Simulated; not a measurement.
Values are calculated unless marked as measured or tabulated.
Species: Mn+. Configuration: [Ar] 3d5 4s1 (the NIST ground configuration). Code: a radial shooting solver on a logarithmic mesh with Libxc functionals. Model: non-relativistic Kohn-Sham, BLYP, spin-polarised, spherical densities, point nucleus; open shells are filled with parallel spins first.

Normalised radial functions P(r) = r R(r), r in bohr:

```
   r/bohr * 3p down, o 3d up (the largest magnitude, 1.12, reaches the edge; | marks zero, & curves that meet)
 0.002014                             &
 0.002623                             &
 0.003443                             &
 0.004483                             &
 0.005884                             &
 0.007662                             &
 0.009977                             &
   0.0131                             o*
  0.01705                             o*
  0.02238                             o *
  0.02914                             o *
  0.03795                             o   *
  0.04981                             o     *
  0.06486                             |o      *
  0.08514                             |o        *
   0.1109                             | o          *
   0.1444                             |  o          *
   0.1895                             |    o       *
   0.2467                             |       *o
   0.3238                            *|            o
   0.4217                 *           |                o
   0.5491       *                     |                   o
   0.7207  *                          |                     o
   0.9385    *                        |                    o
    1.232           *                 |                 o
    1.604                   *         |             o
    2.089                         *   |        o
    2.741                            *|    o
     3.57                             *  o
    4.686                             *o
    6.101                             &
    7.945                             &
```

3p down: eigenvalue -58.670 eV, 1 radial node at r = 0.314 bohr, <r> = 0.915 bohr, 90 % of the charge inside 1.41 bohr. 3d up: eigenvalue -16.300 eV, 0 radial nodes, <r> = 1.16 bohr, 90 % of the charge inside 2.02 bohr.

Time and hardware: the run behind this took 0.12 s of wall time on one thread (processor not recorded).
